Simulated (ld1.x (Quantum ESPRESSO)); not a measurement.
**Building the PAW potential for tantalum (Ta) (LDA (PZ), scalar-relativistic).**

* Element: Ta
* Generator: ld1.x (Quantum ESPRESSO) 7.5
* Type: PAW
* Functional: LDA (PZ)
* Relativity: scalar-relativistic
* Frozen core: [Kr] 4d10
* Valence charge: 27
* Reference configuration: 4f14 5s2 5p6 5d4 6s1 6p0
* Partial waves: 5s (bound): rcut 1.50, rcutus 2.10 bohr; 6s (bound): rcut 1.50, rcutus 2.10 bohr; 5p (bound): rcut 2.35, rcutus 2.60 bohr; 6p (bound, empty): rcut 2.35, rcutus 2.60 bohr; 5d (bound): rcut 2.50, rcutus 2.65 bohr; 5d channel at 4.75 Ry: rcut 2.50, rcutus 2.65 bohr; 4f (bound): rcut 0.85, rcutus 1.00 bohr; 4f channel at -0.95 Ry: rcut 0.85, rcutus 1.00 bohr
* Local potential: all-electron potential smoothed inside 2.00 bohr (lloc = -1)
* Core correction: a·sin(br)/r model core, default radius (ld1.x builds one for every PAW set, though the input has nlcc=.false.)
* Augmentation charge: PSQ, inside the norm-conserving radii

All-electron outer shells of the reference configuration (LDA (PZ), scalar-relativistic, ld1.x):

```
shell  level (eV)  outermost node (bohr)  outermost maximum (bohr)
   4p     -398.53                   0.24                      0.45
   4d     -220.32                   0.22                      0.46
   5s      -71.51                   0.54                      0.98
   5p      -38.00                   0.58                      1.13
   4f      -23.25                      –                      0.44
   6s       -5.16                   1.33                      2.81
   5d       -2.83                   0.65                      1.62
   6p       -1.31                   1.61                      4.04
```

What the tests gave:

| Quantity | Value |
| --- | --- |
| Configuration tests | test run stopped at test 4 of 9 (negative rho) |
| Lowest eigenvalue of the overlap operator | -2.10 (p channel); it is negative, so in a basis up to 400 Ry S is not positive definite and the file is unfit for use |
| Density cutoff estimated by the generator | 799 Ry |

The ghost test of this file was not conclusive. Its overlap operator is not positive definite in a basis up to 400 Ry (lowest eigenvalue p -2.10), so the file is unfit for use: the generalised eigenproblem breaks down once the basis is large enough, and its test numbers describe a broken file.

Generation and tests took about 2.1 s on one core of a shared server CPU.
